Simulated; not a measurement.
`C#C[SiH2][GeH3]` and `C#C[SiH2][AlH][SiH3]` differ in one atom or group.

PBE0-D4/def2-TZVP geometries, multiplicity 1. Each molecule was computed in one conformer, which needn't be the lowest.

Scalar relativity is left out up to krypton.

```csv
property,`C#C[SiH2][GeH3]`
HOMO–LUMO gap (PBE0/def2-TZVPP) / eV,7.50
LUMO energy (ωB97M-V/def2-TZVPP) / eV,1.56
HOMO–LUMO gap (PBE/def2-TZVPP) / eV,5.49
LUMO energy (B3LYP/def2-TZVPP) / eV,-0.54
LUMO energy (PBE/def2-TZVPP) / eV,-1.24
LUMO energy (PBE0/def2-TZVPP) / eV,-0.33
```

(1) Give the same properties after the change, and the shifts. (Estimate.)

Answers

(1) The program gave:
| property | `C#C[SiH2][AlH][SiH3]` | shift |
| --- | --- | --- |
| HOMO–LUMO gap (PBE0/def2-TZVPP) / eV | 5.56 | -1.94 |
| LUMO energy (ωB97M-V/def2-TZVPP) / eV | 0.41 | -1.15 |
| HOMO–LUMO gap (PBE/def2-TZVPP) / eV | 3.82 | -1.67 |
| LUMO energy (B3LYP/def2-TZVPP) / eV | -1.66 | -1.12 |
| LUMO energy (PBE/def2-TZVPP) / eV | -2.31 | -1.07 |
| LUMO energy (PBE0/def2-TZVPP) / eV | -1.49 | -1.16 |

With PBE0 the HOMO rises by 0.78 eV and the LUMO falls by 1.16 eV, so the gap narrows by about 1.94 eV. PBE moves the HOMO by 0.60 eV and ωB97M-V by 0.96 eV. The zero-point energy changes by 21.3 kJ/mol with +6 modes.

B3LYP here is the variant with VWN-RPA as its local correlation; programs differ in this.

Positive LUMOs are unbound, so they and the gaps depend on the basis.

Wall-clock times of runs on species here (10 to 12 atoms): PBE0-D4/def2-TZVPP single point (2 runs), 2.5 to 4.7 s each; B97M-V/def2-TZVPP single point (2 runs), 4.8 to 7.5 s each; PBE0-D4/def2-TZVP relaxation (2 runs), 28 s to 3.1 min each; PBE0-D4/def2-TZVP vibrational analysis (2 runs), 2 min each. They ran on 4 threads of Arm Neoverse N1 (where recorded). Some hosts were shared with other jobs. The program was a development build.
